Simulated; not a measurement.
Spin states of Si(Me)2Cl2, started from a rough parent molecule geometry. Each multiplicity (1, 3) was relaxed separately from this start (or a copy with other small noise):

```xyz
11

C      1.4831    -0.5570    -0.4007
Si     0.0605     0.6693    -0.0975
C     -1.5426    -0.2138     0.5360
Cl     0.5933     2.0360     1.2150
Cl    -0.3626     1.5487    -1.8694
H      1.1912    -1.3445    -1.1197
H      2.3713    -0.0488    -0.7507
H      1.7091    -1.0555     0.5307
H     -2.3065     0.5309     0.6701
H     -1.8644    -0.8906    -0.1762
H     -1.3324    -0.6747     1.4625
```

Charge 0. Energies are electronic, without zero-point terms. Runs at multiplicity 5 are not shown (unconverged, doubtful or too high), so this orders the listed states alone. The multiplicity alone is fixed; the spatial state is the one that the search reached.

Results with PBE0/def2-TZVP (unrestricted):

```csv
state,ΔE (kcal/mol),<S²>,point group,bonding,Hessian
singlet,0.0,0.00,C2v,"same bonds, tetrahedral",minimum
triplet,112.3,2.01,Cs,"separated C2H6ClSi + Cl (closest contact Cl···H 3.5 Å), C[Si](C)Cl.[Cl]",very flat minimum (lowest mode 14 cm⁻¹; its symmetry is not resolved)
```

- singlet: distances Si2–C1 1.852 Å, Si2–C3 1.852 Å, Si2–Cl4 2.059 Å, Si2–Cl5 2.059 Å; angles at Si2 108, 109, 109, 109, 109, 114°.
- triplet: distances Si2–C1 1.870 Å, Si2–C3 1.870 Å, Si2–Cl4 2.076 Å; angles at Si2 108, 108, 113°.

triplet: Which piece holds the spin is not read from the run.
triplet: Distances between the pieces and their soft modes are only loosely converged.
